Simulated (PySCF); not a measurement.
Predicted microwave data (PBE0/def2-SVPD in PySCF (dipole) on a GFN2-xTB geometry, gas phase) for one isomer of C6H10N2:

- Rotational constants: A = 2913, B = 1713, C = 1136 MHz
- Dipole components: |μa| = 2.71 D, |μb| = 2.53 D, |μc| = 0.34 D
- Inertial defect: -23.78 u·Å²
- κ: -0.35

Problem. Which candidate fits, each taken in the one conformer that was computed?
A. `[CH3:1][CH2:2][CH2:3][n:4]1[cH:5][cH:6][cH:7][n:8]1` with C1–C2–C3–N4 69°, C2–C3–N4–C5 84°
B. `[H]/[N:8]=[CH:7]\[C:6]1=[CH:5][CH2:4][C@@H:3]1[NH:2][CH3:1]` with C1–N2–C3–C4 73°, C5–C6–C7–N8 172°
C. `Cc1cnn(C)c1C`
D. `[CH3:1][CH2:2][CH2:3][n:4]1[cH:5][cH:6][n:7][cH:8]1` with C1–C2–C3–N4 -66°, C2–C3–N4–C5 -79°
E. `[H]/[N:2]=[CH:3]\[C@@:4]12[CH2:5][C@@H:6]1[C@@H:7]2[CH2:8][NH2:9]` with N2–C3–C4–C5 16°, C6–C7–C8–N9 80°, C7–C8–N9–H -61° and 58°
F. `[CH3:1][CH2:2][n:3]1[cH:4][c:5]([CH3:6])[cH:7][n:8]1` with C1–C2–N3–C4 -80°

Solution. B. It is [H]/N=C\C1=CC[C@@H]1NC, an asymmetric top, point group C1. The candidates at the same level (rigid rotor, commonest isotopes):

```
                          SMILES  A (MHz)  B (MHz)  C (MHz)  μa (D)  μb (D)  μc (D)  Δ (u·Å²)  point group                        rotor
                      CCCn1cccn1     4513     1462     1300    0.91    1.99    0.57    -68.75           C1               asymmetric top
          [H]/N=C\C1=CC[C@@H]1NC     2913     1713     1136    2.71    2.53    0.34    -23.78           C1               asymmetric top
                    Cc1cnn(C)c1C     3369     2012     1290    0.28    2.72    0.00     -9.46           Cs               asymmetric top
                      CCCn1ccnc1     4501     1420     1292    3.68    1.97    0.55    -76.89           C1  near-prolate asymmetric top
[H]/N=C\[C@@]12C[C@@H]1[C@@H]2CN     5421     1124     1044    1.61    1.25    1.24    -58.61           C1  near-prolate asymmetric top
                    CCn1cc(C)cn1     5199     1314     1148    0.60    2.18    0.36    -41.46           C1  near-prolate asymmetric top
```

`[H]/N=C\[C@@]12C[C@@H]1[C@@H]2CN` has A 86 % too high; `Cc1cnn(C)c1C` has B 17 % too high; `CCn1cc(C)cn1` has A 78 % too high; `CCCn1cccn1` has A 55 % too high; `CCCn1ccnc1` has A 55 % too high. No structure here is proved a minimum.

Timing: 6 timed runs behind this (TDDFT PBE0/def2-SVPD; inputs of 18 atoms) took 40 s to 1.7 min of wall time each (median 50 s), on one thread of various AMD EPYC and Arm Neoverse processors (where recorded). Some hosts were shared, so the times are rough.
